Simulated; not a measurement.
Cd2+, 46 electrons, occupied as [Ar] 3d10 4s2 4p4 4d10 5p2 (not the ground configuration). Calculated with a radial shooting solver on a logarithmic mesh with Libxc functionals: non-relativistic Kohn-Sham, PBE, spin-polarised, spherical densities, point nucleus; open shells are filled with parallel spins first (spin-orbit coupling, left out, can overturn this in heavy ions); relativity is left out, which matters for an element this heavy.

Local quantities along the radius. ELF = 1/(1 + alpha^2) is the electron localisation function; alpha = (tau - tau_W)/tau_unif compares the Pauli kinetic energy density with that of the uniform gas (summed over spins); s = |grad rho|/(2 (3 pi^2)^(1/3) rho^(4/3)) is the reduced gradient; 4 pi r^2 rho is in e/bohr.

r (bohr)    ELF    alpha       s  4 pi r^2 rho
0.002462  0.999  0.02267  0.3934         4.671
0.003284  0.999  0.02521  0.4037         7.679
0.00438   0.999  0.02907  0.4177         12.30
0.005842  0.999  0.03516  0.4369         19.02
0.007791  0.998  0.04535  0.4635         28.08
0.01031   0.996  0.06301  0.4992         38.69
0.01375   0.990  0.09850  0.5496         49.75
0.01834   0.970   0.1764  0.6162         57.87
0.02446   0.882   0.3653  0.6908         59.86
0.03262   0.604   0.8101  0.7205         55.82
0.04351   0.331    1.420  0.5809         52.00
0.05757   0.374    1.295  0.3408         56.94
0.07679   0.640   0.7501  0.2880         70.43
0.1024    0.750   0.5777  0.4032         76.79
0.1366    0.560   0.8871  0.5223         65.25
0.1822    0.320    1.457  0.3814         53.63
0.2411    0.540   0.9231  0.2248         59.18
0.3215    0.762   0.5587  0.3860         59.57
0.4288    0.598   0.8202  0.6865         36.45
0.5719    0.180    2.134  0.5561         18.35
0.7628    0.552   0.9016  0.2282         18.96
1.009     0.721   0.6216  0.4683         17.50
1.346     0.511   0.9780  0.8124         9.305
1.795     0.205    1.967   1.110         3.490
2.395     0.273    1.633   1.075         1.514
3.194     0.507   0.9854   1.546        0.7014
4.226     0.326    1.438   3.159        0.1953
5.637     0.041    4.814   8.689       0.02194
7.518     0.001    38.58   35.17     0.0007176

On this mesh the ELF has minima near r = 0.050, 0.18, 0.57, 2.1 bohr, which separate the shells, and maxima near 0.10 (0.75), 0.32 (0.76), 1.0 (0.72), 3.2 (0.51).

Run time: the calculation behind this took 0.24 s of wall time on one thread (processor not recorded).
